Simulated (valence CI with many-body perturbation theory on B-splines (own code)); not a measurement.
## Missing levels of Rn⁸⁰⁺

Level of theory: relativistic CI+MBPT: four valence electrons over a frozen Dirac-Fock core [He], a basis of 11 s, 11 p, 9 d, 7 f, 5 g, 2 h, 1 i functions for each j, with the one-electron correlation potential Σ1 (screened to all orders), the two-electron term Σ2, the three-electron term Σ3, Breit, model QED; selected single and double excitations, second order for the rest (own B-spline code, finite nucleus).

The last digits are not significant, and no measured levels were compared; by estimate large intervals hold to a few tenths of a per cent, small ones and those within an open d or f shell to about a per cent.

| Level | E (Ry) |
| --- | --- |
| (2s^2 2p1/2^2) J=0 | 0.00 |
| (2s^2 2p1/2 2p3/2) J=1 | 210.95 |
| (2s^2 2p1/2 2p3/2) J=2 | 212.24 |
| (2s 2p1/2^2 2p3/2) J=2 | ? |
| (2s 2p1/2^2 2p3/2) J=1 | 247.64 |
| (2s^2 2p3/2^2) J=2 | 425.99 |
| (2s^2 2p3/2^2) J=0 | ? |
| (2s 2p1/2 2p3/2^2) J=2 [a] | ? |
| (2s 2p1/2 2p3/2^2) J=3 | ? |
| (2s 2p1/2 2p3/2^2) J=0 | 457.86 |
| (2s 2p1/2 2p3/2^2) J=1 [a] | ? |
| (2s 2p1/2 2p3/2^2) J=2 [b] | 460.38 |
| (2s 2p1/2 2p3/2^2) J=1 [b] | ? |
| (2p1/2^2 2p3/2^2) J=2 | 490.76 |
| (2p1/2^2 2p3/2^2) J=0 | 496.71 |
| (2s 2p3/2^3) J=2 | 668.70 |
| (2s 2p3/2^3) J=1 | 676.57 |
| (2p1/2 2p3/2^3) J=1 | 703.52 |
| (2p1/2 2p3/2^3) J=2 | 704.82 |
| (2p3/2^4) J=0 | 921.39 |

Levels are named by their leading jj configuration (3d3/2^4 stands for four electrons in 3d with j = 3/2), which in mixed levels can hold well under half, so a name can repeat and another be missing. Letters in brackets count levels of one name in rising energy.

Q: The levels stand in rising order. What does the calculation give for the missing energies?

A: (2s 2p1/2^2 2p3/2) J=2 239.69; (2s^2 2p3/2^2) J=0 431.78; (2s 2p1/2 2p3/2^2) J=2 [a] 448.21; (2s 2p1/2 2p3/2^2) J=3 451.63; (2s 2p1/2 2p3/2^2) J=1 [a] 459.89; (2s 2p1/2 2p3/2^2) J=1 [b] 460.83.

The run behind this took 3.4 min of wall time on one thread of Arm Neoverse V2. The host was shared with other jobs.
